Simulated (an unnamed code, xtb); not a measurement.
**Two isomers of C3H8O2Si2**

Structure a is `CC#C[Si@H](O)O[SiH3]`, a singlet and structure b is `C#C[SiH2]O[SiH2]OC`, a singlet. Both are isolated molecules in the gas phase, relaxed with B3LYP-D3(BJ)/def2-SVP; the shapes shown needn't be the lowest conformers.

a (Å):

```xyz
15

C    -2.7075   -1.5511    0.5199
C    -1.6146   -0.8656   -0.1540
C    -0.7003   -0.2877   -0.7181
O     1.2107   -0.2785   -2.8567
O     1.8886    0.7791   -0.4322
Si    0.6794    0.5828   -1.5449
Si    2.4041    0.5868    1.1328
H    -2.9811   -2.4786   -0.0094
H    -2.4304   -1.8193    1.5526
H    -3.6047   -0.9123    0.5658
H     0.2785    1.9014   -2.0694
H     1.3454   -1.2252   -2.7307
H     1.4719   -0.2991    1.8891
H     3.7619   -0.0258    1.1241
H     2.4715    1.9135    1.8077
```

b (Å):

```tsv
atom	x (Å)	y (Å)	z (Å)
C	1.0449	-2.1864	1.8685
C	0.2392	-2.1564	0.9559
C	1.2061	1.5199	0.3263
O	-1.2837	-0.5498	-0.8654
O	0.8906	1.1206	-0.9912
Si	-0.9766	-2.1162	-0.4235
Si	-0.6277	0.8064	-1.5679
H	1.7569	-2.2174	2.6733
H	-2.2456	-2.7287	0.0405
H	-0.4142	-2.8853	-1.5663
H	-0.4649	0.5905	-3.0249
H	-1.5530	1.9271	-1.2514
H	2.2341	1.9143	0.3378
H	0.5290	2.3159	0.6899
H	1.1503	0.6683	1.0258
```

Runs give these differences E(b) − E(a): GFN2-xTB +11.0 kcal/mol; HF/STO-3G +10.5 kcal/mol (at GFN2-xTB geometries); r2SCAN-D4/def2-SVP +21.3 kcal/mol (at GFN2-xTB geometries).

Question: Estimate E(b) − E(a) at the level CCSD(T)/def2-SVP + ΔMP2/def2-TZVPP.

Answer: Calculated at CCSD(T)/def2-SVP + ΔMP2/def2-TZVPP: E(b) − E(a) = +19.5 kcal/mol, so structure a lies lower.

How the difference moves with the method:

```
                             level               geometry  E(b) − E(a) (kcal/mol)  departure from the last row (kcal/mol)  job, with rough time for the two
                          GFN2-xTB               GFN2-xTB                     +11.0                                    −8.5                      optimisation
                         HF/STO-3G               GFN2-xTB                     +10.5                                    −9.0              single point, 0.38 s
                r2SCAN-D4/def2-SVP               GFN2-xTB                     +21.3                                    +1.8               single point, 2.2 s
             B3LYP-D3(BJ)/def2-SVP  B3LYP-D3(BJ)/def2-SVP                     +17.7                                    −1.8                optimisation, 61 s
                       HF/def2-SVP  B3LYP-D3(BJ)/def2-SVP                     +18.2                                    −1.3           part of the CCSD(T) run
                      MP2/def2-SVP  B3LYP-D3(BJ)/def2-SVP                     +19.8                                    +0.3           part of the CCSD(T) run
                  CCSD(T)/def2-SVP  B3LYP-D3(BJ)/def2-SVP                     +18.0                                    −1.5                      single point
CCSD(T)/def2-SVP + ΔMP2/def2-TZVPP  B3LYP-D3(BJ)/def2-SVP                     +19.5                                                        single point, 43 s
```

As drawn, b has 1 C–O, 1 C–H in place of 1 C–C, 1 O–H.

The levels shown agree on the order. The largest departure from CCSD(T)/def2-SVP + ΔMP2/def2-TZVPP is that of HF/STO-3G, 9.0 kcal/mol. A small imaginary or near-zero mode remains, so no thermal terms are given. The last row adds to CCSD(T) the change of the MP2 difference between the two basis sets, here +1.5 kcal/mol.

The correlated steps freeze 15 core orbitals. Codes used: unnamed code, xtb 6.7.1; the last row on 4 threads of AMD EPYC 9R14 (Zen 4) on a shared host.
